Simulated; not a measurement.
Reactions of `[CH3][Al]([F])[NH][SiH3]`.

Program: an electronic-structure code. Geometries: PBE0-D4/def2-TZVP. ΔE: electronic, gas phase. CCSD(T)/CBS is the MP2 limit (def2-TZVPP, def2-QZVPP) plus CCSD(T) − MP2 in def2-TZVPP, frozen cores. This one scheme is used for every species, atoms too. Open shells (•) are unrestricted, without spin–orbit coupling. Spin–orbit coupling would lower the free atoms: a little for Al, C, F, Si. Elements past krypton have def2 core potentials. Bonds to I are less sure, by a few kJ/mol each and by 10 to 20 or more in all where they break to atoms, as the def2 sets lack core-valence functions. Each species was taken in one conformer, which may not be the lowest.

Task: Order these by ΔE at CCSD(T)/CBS, lowest first. (Best estimate.)
A. `[CH3][Al]([F])[NH][SiH3]` + NH₃ → `[NH2][Al]([F])[NH][SiH3]` + CH₄
B. `[CH3][Al]([F])[NH][SiH3]` + `OBCF` → `[CH3][Al]([F])[CH2]F` + `OBN[SiH3]`
C. `[CH3][Al]([F])[NH][SiH3]` + `BOC(C)C` → `CC(C)[O][Al]([CH3])[F]` + `BN[SiH3]`
D. `[CH3][Al]([F])[NH][SiH3]` + `[SiH3]C[SiH]1CO1` → `[CH3][Al]([F])[CH2][SiH3]` + `[SiH3]N[SiH]1CO1`
E. `[CH3][Al]([F])[NH][SiH3]` + `NBF` → `CNBF` + `[F][AlH][NH][SiH3]`
F. `[CH3][Al]([F])[NH][SiH3]` → `[CH2]` (triplet) + `[F][AlH][NH][SiH3]`
G. `[CH3][Al]([F])[NH][SiH3]` → Al• + C• + F• + 7 H• + N• + Si•
H. `[CH3][Al]([F])[NH][SiH3]` + HI → `[CH3][Al]([F])[I]` + `N[SiH3]`

Result: A (-21.1 kcal/mol), H (-11.8 kcal/mol), C (-4.7 kcal/mol), B (+2.2 kcal/mol), D (+5.9 kcal/mol), E (+19.6 kcal/mol), F (+115.6 kcal/mol), G (+1025.6 kcal/mol).

Largest T1 diagnostic: 0.018, for Al•.

Wall times of runs on species here (2 to 17 atoms): PBE0-D4/def2-TZVPP single point (20 runs), 0.25 to 31 s each on 2 to 4 threads, plus one NVIDIA H100 GPU for one of the runs; CCSD(T)/def2-TZVPP single point (20 runs), 0.55 s to 6.4 min each on 2 to 4 threads, plus one NVIDIA H100 GPU for 2 of the runs. They ran on various AMD EPYC, Arm Neoverse and Intel Xeon processors (where recorded). Some hosts and some GPUs were shared, so the times are rough. The program was a development build.
